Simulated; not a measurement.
Reaction (cleavage of the P–Si bond): `F[SiH]([SiH3])P` + `CNC` → `CN(C)P` + `F[SiH2][SiH3]`

Program: an electronic-structure code. Geometries: PBE0-D4/def2-TZVP. ΔE: electronic, gas phase. CCSD(T)/CBS is the MP2 limit (def2-TZVPP, def2-QZVPP) plus CCSD(T) − MP2 in def2-TZVPP, frozen cores. DFT in def2-TZVPP. HSE06 is defined as in plane-wave codes. One conformer a species, not always the lowest.

```
             level  ΔE (kJ/mol)  difference from CCSD(T)/CBS
         revPBE-D4         47.9                          7.2
          BHLYP-D4         36.6                         -4.1
          PBE-QIDH         42.9                          2.2
            revPBE         55.6                         14.9
             HSE06         50.3                          9.6
             BHLYP         35.9                         -4.8
         CAM-B3LYP         34.8                         -5.9
       HF/def2-SVP         33.0                         -7.7
SCS-MP2/def2-TZVPP         31.1                         -9.6
SCS-MP2/def2-QZVPP         32.1                         -8.6
       CCSD(T)/CBS         40.7                            0
```

Largest T1 diagnostic among the species: 0.014.

Leaving LDA and LC-ωPBE aside and taking each functional with its dispersion term where it has one, the values, not all of them listed here, spread over 17.4 kJ/mol, from CAM-B3LYP-D4 to PBE-D4. LDA lies −7.7 kJ/mol from PBE without D4. From BLYP to BHLYP (50 % exact exchange), in def2-TZVPP and without D4, ΔE moves by −7.3 kJ/mol.

CCSD(T)/CBS has its own doubt, a few kJ/mol and more with outer-core shells, so smaller differences from it don't rank the levels.

Wall-clock times of runs on species here (8 to 12 atoms): revPBE-D4/def2-TZVPP single point (4 runs), 1.3 to 2.8 s each; CCSD(T)/def2-SVP single point (4 runs), 1.1 to 3.7 s each; B3LYP-D4/def2-TZVPP single point (4 runs), 2 to 7 s each; PBE0-D4/def2-TZVP vibrational analysis (4 runs), 40 s to 2.8 min each. They ran on 2 to 4 threads of Arm Neoverse V2 (where recorded). Some hosts were shared with other jobs. The program was a development build.
